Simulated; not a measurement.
def2 core potentials replace the inner electrons of Bi.

Cartesian coordinates (Å):
SMILES: C[C](C)(C)[Bi]([OH])[OH]
```xyz
18

C     -1.0183     1.1962    -1.0560
C     -0.3889     0.0500    -0.2800
C     -0.9749    -1.2997    -0.6661
C     -0.4641     0.2774     1.2194
Bi     1.8433    -0.0406    -0.8485
O      2.0132    -1.6262     0.5298
O      2.4671     1.4911     0.4409
H     -0.5449     2.1615    -0.8122
H     -2.0925     1.2869    -0.8076
H     -0.9537     1.0492    -2.1474
H     -0.9132    -1.4855    -1.7523
H     -2.0461    -1.3464    -0.3936
H     -0.4562    -2.1195    -0.1453
H      0.0853    -0.5048     1.7662
H     -1.5169     0.2574     1.5581
H     -0.0544     1.2619     1.4981
H      2.9237    -1.9413     0.5791
H      2.0914     1.3326     1.3174
```
Charge 0, spin multiplicity 1.

These are the program with frozen-core CCSD(T)/def2-TZVPP // PBE0-D3(BJ)/def2-SVP values and carry that method's errors.

```json
{
  "HF energy": "-521.28610 Ha",
  "MP2 correlation energy": "-1.65797 Ha"
}
```

Question: Estimate the CCSD correlation energy, the (T) correction, the total energy and the T1 diagnostic.

Answer: 
```json
{
  "CCSD correlation energy": "-1.66473 Ha",
  "(T) correction": "-0.06391 Ha",
  "CCSD(T) total energy": "-523.01474 Ha",
  "T1 diagnostic": "0.014"
}
```
